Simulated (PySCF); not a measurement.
Circular dichroism: `C1=NC[C@H]2C[C@@H]1CS2`, C6H9NS

Molfile (atoms numbered from 1):
```
C6H9NS
     RDKit          3D

 17 18  0  0  0  0  0  0  0  0999 V2000
   -0.0049    1.5085   -0.4232 C   0  0  0  0  0  0  0  0  0  0  0  0
   -1.1028    1.4939    0.1823 N   0  0  0  0  0  0  0  0  0  0  0  0
   -1.6507    0.2631    0.6740 C   0  0  0  0  0  0  0  0  0  0  0  0
   -0.7525   -0.9632    0.4797 C   0  0  1  0  0  0  0  0  0  0  0  0
   -0.0914   -0.8969   -0.8870 C   0  0  0  0  0  0  0  0  0  0  0  0
    0.8473    0.2988   -0.7346 C   0  0  2  0  0  0  0  0  0  0  0  0
    1.7322   -0.0217    0.4690 C   0  0  0  0  0  0  0  0  0  0  0  0
    0.6574   -0.9174    1.6545 S   0  0  0  0  0  0  0  0  0  0  0  0
    0.3642    2.4752   -0.7458 H   0  0  0  0  0  0  0  0  0  0  0  0
   -1.8640    0.4126    1.7369 H   0  0  0  0  0  0  0  0  0  0  0  0
   -2.6125    0.1171    0.1680 H   0  0  0  0  0  0  0  0  0  0  0  0
   -1.3035   -1.8851    0.6639 H   0  0  0  0  0  0  0  0  0  0  0  0
    0.4653   -1.8103   -1.1037 H   0  0  0  0  0  0  0  0  0  0  0  0
   -0.8293   -0.7326   -1.6746 H   0  0  0  0  0  0  0  0  0  0  0  0
    1.4568    0.4781   -1.6240 H   0  0  0  0  0  0  0  0  0  0  0  0
    2.1223    0.8712    0.9559 H   0  0  0  0  0  0  0  0  0  0  0  0
    2.5591   -0.6794    0.1988 H   0  0  0  0  0  0  0  0  0  0  0  0
  1  2  2  0
  2  3  1  0
  3  4  1  0
  4  5  1  0
  5  6  1  0
  6  7  1  0
  7  8  1  0
  6  1  1  0
  8  4  1  0
  1  9  1  0
  3 10  1  0
  3 11  1  0
  4 12  1  6
  5 13  1  0
  5 14  1  0
  6 15  1  6
  7 16  1  0
  7 17  1  0
M  END
```

Level of theory: TDDFT B3LYP/def2-SVPD circular dichroism and optical rotation, one conformer, gas phase in PySCF. Geometry: GFN2-xTB.

States above about 6.1 eV lie in this functional's continuum (it starts at minus the energy of the highest occupied orbital, well below the true ionisation energy for most functionals) and depend on the basis.

Question: Assign R or S to each stereocentre.

Answer: C4 R, C6 S.

Question: Which excitations and rotatory strengths does the calculation give?

Answer: Rotatory strengths R in 10⁻⁴⁰ esu² cm², velocity form and length form (origin at the centre of mass); f in length form.
| state | E (eV) | λ (nm) | f | R (velocity) | R (length) | main |
| --- | --- | --- | --- | --- | --- | --- |
| 1 | 4.58 | 271 | 0.002 | -8.2 | -5.6 | HOMO→LUMO 0.79, HOMO−1→LUMO 0.18 |
| 2 | 4.91 | 252 | 0.001 | -1.2 | -3.9 | HOMO−1→LUMO 0.70, HOMO→LUMO 0.14 |
| 3 | 5.21 | 238 | 0.0002 | -2.9 | -3.0 | HOMO→LUMO+2 0.72, HOMO→LUMO+1 0.10 |
| 4 | 5.50 | 225 | 0.013 | +14.8 | +15.0 | HOMO→LUMO+1 0.88, HOMO→LUMO+2 0.09 |
| 5 | 6.10 | 203 | 0.015 | -6.4 | -5.6 | HOMO→LUMO+3 0.94 |
| 6 | 6.16 | 201 | 0.003 | -1.1 | -1.2 | HOMO−1→LUMO+1 0.88 |
| 7 | 6.24 | 199 | 0.003 | -4.2 | -4.1 | HOMO−1→LUMO+2 0.88 |
| 8 | 6.41 | 193 | 0.014 | -18.5 | -18.9 | HOMO→LUMO+4 0.83, HOMO→LUMO+6 0.09 |
| 9 | 6.51 | 190 | 0.018 | +18.6 | +18.3 | HOMO→LUMO+5 0.88 |
| 10 | 6.70 | 185 | 0.011 | +1.3 | +0.7 | HOMO→LUMO+6 0.79, HOMO→LUMO+4 0.09 |
| 11 | 6.84 | 181 | 0.023 | +18.6 | +20.2 | HOMO−2→LUMO 0.59, HOMO→LUMO+7 0.17 |
| 12 | 6.86 | 181 | 0.016 | +45.0 | +43.0 | HOMO→LUMO+7 0.72, HOMO−2→LUMO 0.18 |

Among the states computed, the strongest CD band (largest |R|) is state 12. The largest dissymmetry factor in size, g = 4R/(D+G), with D and G the electric and magnetic dipole strengths, is -0.11 for state 3 (velocity form, f = 0.0002), among bands with |R| over 0.5. The mirror image has the same energies and oscillator strengths and all R with the opposite sign.

Run time: the PySCF run behind this (17 atoms in its input) took 1.8 min of wall time on one thread of Arm Neoverse V2, with a peak memory of 1 GiB. The host was shared with other jobs.
